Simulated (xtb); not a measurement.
C₆H₁₂, charge +1, doublet, geometry from GFN2-xTB (a state made from the parent by changing its charge; the spin is typed, not shown lowest). Base run: GFN2-xTB (xtb).

Geometry (Å):
```xyz
18

C     -0.6784     1.1457    -0.7150
C      0.7275     1.2230    -0.0949
C      1.4143    -0.1074    -0.1498
C      0.6784    -1.1457     0.7150
C     -0.7275    -1.2230     0.0949
C     -1.4143     0.1074     0.1498
H     -0.6246     0.8152    -1.7514
H     -1.1773     2.1121    -0.6753
H      1.2623     1.9616    -0.7089
H      0.6770     1.6014     0.9273
H      1.5112    -0.4617    -1.1772
H      2.4205    -0.0433     0.2882
H      1.1773    -2.1121     0.6753
H      0.6246    -0.8152     1.7514
H     -1.2623    -1.9616     0.7089
H     -0.6770    -1.6014    -0.9273
H     -1.5112     0.4617     1.1772
H     -2.4205     0.0433    -0.2882
```
Charge +1, spin multiplicity 2.
All else is at xtb's defaults.
Base energy -18.48511 Eh.

Variants of this job, named by their change:

```json
[
 {"change": "base", "ΔE vs base (eV)": "0.00", "SCF cycles": "8"},
 {"change": "charge = 1; multiplicity = 4", "ΔE vs base (eV)": "12.92", "SCF cycles": "10"},
 {"change": "charge = 1; multiplicity = 6", "ΔE vs base (eV)": "26.89", "SCF cycles": "10"},
 {"change": "charge = 3; multiplicity = 2", "ΔE vs base (eV)": "43.45", "SCF cycles": "9"},
 {"change": "charge = 0; multiplicity = 1", "ΔE vs base (eV)": "-13.44", "SCF cycles": "8"},
 {"change": "charge = 2; multiplicity = 1", "ΔE vs base (eV)": "18.90", "SCF cycles": "9"},
 {"change": "charge = 2; multiplicity = 3", "ΔE vs base (eV)": "19.25", "SCF cycles": "10"}
]
```

All states are at the same geometry, so the differences are vertical. In GFN-xTB differences between charges lack an empirical shift and aren't ionisation energies, and spin states lack spin polarisation.
